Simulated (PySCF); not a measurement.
# One change at a time: excitation energies

Computed with TDDFT CAM-B3LYP/def2-SVPD, vertical, gas phase, core orbitals frozen in the response (PySCF). Geometries: GFN2-xTB; one conformer of each isolated species. Triplets are in the Tamm–Dancoff approximation.

Parent: `C=C1C[SiH2]1`, with lowest singlet excitation energy 5.27 eV, lowest triplet energy 4.11 eV, mean static polarisability 65.0 au, HOMO energy -8.50 eV, S1–T1 gap 1.16 eV. Its spectrum: 5.27 eV (f 0.000); 6.29 eV (f 0.003); 6.47 eV (f 0.229); 6.76 eV (f 0.001); 6.78 eV (f 0.210).

Question: Give the shifts from the parent for: H on C replaced by SO3H (`C=C1[SiH2][C@@H]1S(=O)(=O)O`); H on C replaced by OCHO (`C=C1[SiH2][C@H]1OC=O`); H on C replaced by CH2OCH3 (`C=C1[SiH2][C@H]1COC`); H on C replaced by CONH2 (`C=C1[SiH2][C@H]1C(N)=O`); H on C replaced by N(SiH3)2 (`C=C1[SiH2][C@H]1N([SiH3])[SiH3]`); H on C replaced by CCl3 (`C=C1[SiH2][C@H]1C(Cl)(Cl)Cl`); H on C replaced by NHCOCH3 (`C=C1[SiH2][C@@H]1NC(C)=O`); H on C replaced by NMe2 (`C=C1[SiH2][C@H]1N(C)C`); H on C replaced by propynyl (`C=C1[SiH2][C@H]1C#CC`).

Answer: 

| change | SMILES | Δ S1 (eV) | Δ T1 (eV) | Δ α (au) | Δ HOMO (eV) | Δ S1−T1 (eV) |
| --- | --- | --- | --- | --- | --- | --- |
| H on C replaced by SO3H | C=C1[SiH2][C@@H]1S(=O)(=O)O | +0.02 | -0.11 | +25.7 | -0.74 | +0.13 |
| H on C replaced by OCHO | C=C1[SiH2][C@H]1OC=O | -0.20 | -0.17 | +19.4 | -0.17 | -0.03 |
| H on C replaced by CH2OCH3 | C=C1[SiH2][C@H]1COC | -0.11 | +0.01 | +28.4 | +0.14 | -0.13 |
| H on C replaced by CONH2 | C=C1[SiH2][C@H]1C(N)=O | -0.26 | -0.01 | +21.8 | +0.08 | -0.25 |
| H on C replaced by N(SiH3)2 | C=C1[SiH2][C@H]1N([SiH3])[SiH3] | -0.67 | -0.31 | +57.1 | +0.93 | -0.36 |
| H on C replaced by CCl3 | C=C1[SiH2][C@H]1C(Cl)(Cl)Cl | +0.03 | -0.06 | +50.0 | -0.53 | +0.09 |
| H on C replaced by NHCOCH3 | C=C1[SiH2][C@@H]1NC(C)=O | -0.54 | -0.19 | +37.2 | +0.70 | -0.35 |
| H on C replaced by NMe2 | C=C1[SiH2][C@H]1N(C)C | -0.57 | +0.02 | +33.4 | +1.06 | -0.59 |
| H on C replaced by propynyl | C=C1[SiH2][C@H]1C#CC | -0.27 | -0.03 | +36.3 | +0.85 | -0.24 |

S1 falls most with H on C replaced by N(SiH3)2 (-0.67 eV), and it rises most with H on C replaced by CCl3 (+0.03 eV). S1 is simply the lowest singlet of each species and needn't be the same kind of state throughout. Over these 9 changes the shifts of S1 and of the HOMO–LUMO gap correlate with r = 0.97.

Lowest levels of each derivative:
- `C=C1[SiH2][C@@H]1S(=O)(=O)O`: 5.29 eV (f 0.006); 6.34 eV (f 0.015); 6.60 eV (f 0.314)
- `C=C1[SiH2][C@H]1OC=O`: 5.08 eV (f 0.016); 5.55 eV (f 0.005); 5.94 eV (f 0.002)
- `C=C1[SiH2][C@H]1COC`: 5.16 eV (f 0.000); 6.12 eV (f 0.013); 6.46 eV (f 0.227)
- `C=C1[SiH2][C@H]1C(N)=O`: 5.01 eV (f 0.002); 5.38 eV (f 0.020); 6.00 eV (f 0.012)
- `C=C1[SiH2][C@H]1N([SiH3])[SiH3]`: 4.60 eV (f 0.027); 5.15 eV (f 0.007); 5.38 eV (f 0.053)
- `C=C1[SiH2][C@H]1C(Cl)(Cl)Cl`: 5.30 eV (f 0.001); 6.05 eV (f 0.013); 6.35 eV (f 0.106)
- `C=C1[SiH2][C@@H]1NC(C)=O`: 4.73 eV (f 0.021); 5.46 eV (f 0.002); 5.63 eV (f 0.120)
- `C=C1[SiH2][C@H]1N(C)C`: 4.71 eV (f 0.002); 5.52 eV (f 0.067); 5.78 eV (f 0.022)
- `C=C1[SiH2][C@H]1C#CC`: 5.00 eV (f 0.004); 5.37 eV (f 0.003); 5.63 eV (f 0.132)

Time and hardware: 10 timed runs behind this (TDDFT CAM-B3LYP/def2-SVPD; inputs of 10 to 18 atoms) took 19 s to 2.2 min of wall time each (median 74 s), on one thread of Arm Neoverse N1 or Arm Neoverse V1. The hosts were shared, so the times are rough.
